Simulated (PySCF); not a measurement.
H2Ga, doublet, geometry from GFN2-xTB (such geometries of metal compounds can be far from the true shape) (the spin is typed, not shown lowest).

The PySCF input:
```python
from pyscf import gto, scf, dft

mol = gto.M(
    atom='''
Ga    0.051448    0.013092    0.035303
H    -0.520074   -1.675232   -0.405427
H    -1.074811    1.269384   -0.688981
''',
    basis='pcseg-1',
    charge=0,
    spin=1,
    verbose=4,
    symmetry=True,
)

mf = dft.UKS(mol)
mf.xc = 'pbe'
mf.kernel()
mf.analyze()
```

**Question.** What nuclear repulsion energy does PySCF print for this geometry?

**Answer.** 18.0445 Eh. It depends only on the nuclear charges and positions, not on the functional or basis.

**Question.** Give the HOMO energy at the level PBE/pcseg-1.

**Answer.** -5.21 eV

The HOMO energy belongs to the state on which the SCF converged, which isn't shown to be the lowest.
